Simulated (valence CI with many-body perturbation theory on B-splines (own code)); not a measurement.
**Energy levels of Mc¹¹⁰⁺**

Calculated by relativistic CI+MBPT: three valence electrons over a frozen Dirac-Fock core [He], a basis of 11 s, 11 p, 9 d, 7 f, 5 g, 2 h, 1 i functions for each j, with the one-electron correlation potential Σ1 (screened to all orders), the two-electron term Σ2, the three-electron term Σ3, Breit, model QED; selected single and double excitations, second order for the rest (own B-spline code, finite nucleus).

No measured spectrum was set against this ion. As an estimate, large intervals hold to a few tenths of a per cent, small ones and those within an open d or f shell to about a per cent. The start configuration was taken from a lighter ion of the sequence.

Levels 1 to 45 of 99, with energies above the lowest level, (2s^2 2p1/2) J=1/2. "Leading %" is the weight of the configuration and term that name the level; weights of strongly mixed levels are sums over their largest components and can fall short. In the jj column 3d3/2^4 stands for four electrons in 3d with j = 3/2. Lifetimes count E1, E2, E3, M1 and M2 decay at the calculated energies, and are blank where another channel may lead or the interval is too uncertain; long ones can be off by a factor of two.

```tsv
No.	Configuration	Term	J	E (eV)	Leading %	Second component	Lifetime	g	Leading jj
1	2s2 2p	2P°	1/2	0	100			0.512	2s^2 2p1/2 (100 %)
2	2s 2p2	4P	1/2	470	45	33 % 2s 2p2 2S	30.1 ps	1.868	2s 2p1/2^2 (100 %)
3	2s2 2p	2P°	3/2	13332	98		35.4 fs	1.241	2s^2 2p3/2 (98 %)
4	2s 2p2	4P	3/2	13595	89	7 % 2s 2p2 2D	46.4 fs	1.555	2s 2p1/2 2p3/2 (100 %)
5	2s 2p2	2D	5/2	13625	66	34 % 2s 2p2 4P	1.65 ps	1.220	2s 2p1/2 2p3/2 (100 %)
6	2s 2p2	2D	3/2	13788	60	39 % 2s 2p2 2P	573 as	0.911	2s 2p1/2 2p3/2 (100 %)
7	2s 2p2	2P	1/2	13796	67	33 % 2s 2p2 4P	555 as	1.274	2s 2p1/2 2p3/2 (100 %)
8	2p3	2P°	3/2	14259	50	27 % 2p3 2D°	773 as	1.244	2p1/2^2 2p3/2 (98 %)
9	2s 2p2	4P	5/2	26972	66	34 % 2s 2p2 2D	2.27 fs	1.361	2s 2p3/2^2 (100 %)
10	2s 2p2	2S	1/2	27189	67	22 % 2s 2p2 4P	722 as	1.846	2s 2p3/2^2 (100 %)
11	2s 2p2	2P	3/2	27192	56	33 % 2s 2p2 2D	372 as	1.118	2s 2p3/2^2 (100 %)
12	2p3	4S°	3/2	27479	56	44 % 2p3 2D°	376 as	1.387	2p1/2 2p3/2^2 (100 %)
13	2p3	2D°	5/2	27486	100		383 as	1.095	2p1/2 2p3/2^2 (100 %)
14	2p3	2P°	1/2	27612	100		368 as	0.511	2p1/2 2p3/2^2 (100 %)
15	2s2 3s	2S	1/2	33697	97		326 as	1.938	2s^2 3s (97 %)
16	2s2 3p	2P°	1/2	33829	92		3.89 fs	0.625	2s^2 3p1/2 (92 %)
17	2s 2p 3s	4P°	1/2	33942	87	11 % 2s 2p 3s 2P°	349 as	2.325	2s 2p1/2 3s (98 %)
18	2s 2p 3s	4P°	3/2	33967	56	44 % 2s 2p 3s 2P°	322 as	1.437	2s 2p1/2 3s (100 %)
19	2s 2p 3p	4D	1/2	34040	73	22 % 2s 2p 3p 2P	584 as	0.173	2s 2p1/2 3p1/2 (100 %)
20	2s 2p 3s	2P°	1/2	34061	95		376 as	0.527	2s 2p1/2 3s (96 %)
21	2s 2p 3p	4D	3/2	34063	38	36 % 2s 2p 3p 2D	215 as	0.991	2s 2p1/2 3p1/2 (100 %)
22	2s 2p 3p	4P	1/2	34205	43	32 % 2s 2p 3p 2S	328 as	1.813	2s 2p1/2 3p1/2 (98 %)
23	2p2 3s	4P	1/2	34501	43	32 % 2p2 3s 2S	383 as	1.942	2p1/2^2 3s (96 %)
24	2p2 3p	2P°	1/2	34581	48	36 % 2p2 3p 4D°	145 as	0.603	2p1/2^2 3p1/2 (97 %)
25	2s2 3p	2P°	3/2	37772	97		3.00 fs	1.292	2s^2 3p3/2 (97 %)
26	2s2 3d	2D	3/2	37862	96		77.1 as	0.760	2s^2 3d3/2 (96 %)
27	2s 2p 3p	4P	3/2	38013	34	25 % 2s 2p 3p 4D	1.84 fs	1.401	2s 2p1/2 3p3/2 (100 %)
28	2s 2p 3p	2D	5/2	38042	44	40 % 2s 2p 3p 4D	3.75 fs	1.250	2s 2p1/2 3p3/2 (100 %)
29	2s 2p 3p	2D	3/2	38058	44	26 % 2s 2p 3p 2P	964 as	1.153	2s 2p1/2 3p3/2 (99 %)
30	2s 2p 3p	2P	1/2	38064	44	22 % 2s 2p 3p 2S	485 as	1.363	2s 2p1/2 3p3/2 (100 %)
31	2s 2p 3d	4F°	3/2	38091	64	15 % 2s 2p 3d 2D°	252 as	0.591	2s 2p1/2 3d3/2 (100 %)
32	2s 2p 3d	2F°	5/2	38120	40	34 % 2s 2p 3d 4F°	497 as	0.931	2s 2p1/2 3d3/2 (100 %)
33	2s 2p 3d	2P°	3/2	38140	29	27 % 2s 2p 3d 2D°	69.9 as	1.043	2s 2p1/2 3d3/2 (100 %)
34	2s 2p 3d	4D°	1/2	38148	51	44 % 2s 2p 3d 2P°	63.3 as	0.472	2s 2p1/2 3d3/2 (100 %)
35	2p2 3p	2P°	3/2	38543	37	18 % 2p2 3p 4D°	819 as	1.291	2p1/2^2 3p3/2 (97 %)
36	2p2 3d	2D	3/2	38612	44	30 % 2p2 3d 4F	436 as	0.758	2p1/2^2 3d3/2 (97 %)
37	2s2 3d	2D	5/2	38644	97		102 as	1.162	2s^2 3d5/2 (97 %)
38	2s 2p 3d	4P°	5/2	38873	33	31 % 2s 2p 3d 4D°	102 as	1.284	2s 2p1/2 3d5/2 (100 %)
39	2s 2p 3d	2F°	7/2	38902	44	34 % 2s 2p 3d 4F°	103 as	1.169	2s 2p1/2 3d5/2 (100 %)
40	2s 2p 3d	2F°	5/2	38920	44	28 % 2s 2p 3d 2D°	101 as	1.041	2s 2p1/2 3d5/2 (100 %)
41	2s 2p 3d	2P°	3/2	38928	40	29 % 2s 2p 3d 2D°	100 as	1.151	2s 2p1/2 3d5/2 (100 %)
42	2p2 3d	2D	5/2	39396	38	17 % 2p2 3d 4D	101 as	1.163	2p1/2^2 3d5/2 (97 %)
43	2p3	2P°	3/2	40959	50	28 % 2p3 2D°	250 as	1.238	2p3/2^3 (100 %)
44	2s2 4s	2S	1/2	44862	97		511 as	1.969	2s^2 4s (97 %)
45	2s2 4p	2P°	1/2	44910	97		857 as	0.634	2s^2 4p1/2 (97 %)
```

The ionisation energy to 2s2 1S_0 of the next ion comes out as 57654 eV. All 99 levels together are meant to be complete up to 48699 eV.

Cost: the run behind this took 1.9 min (wall time) on one thread of Arm Neoverse V1. The host was shared with other jobs.
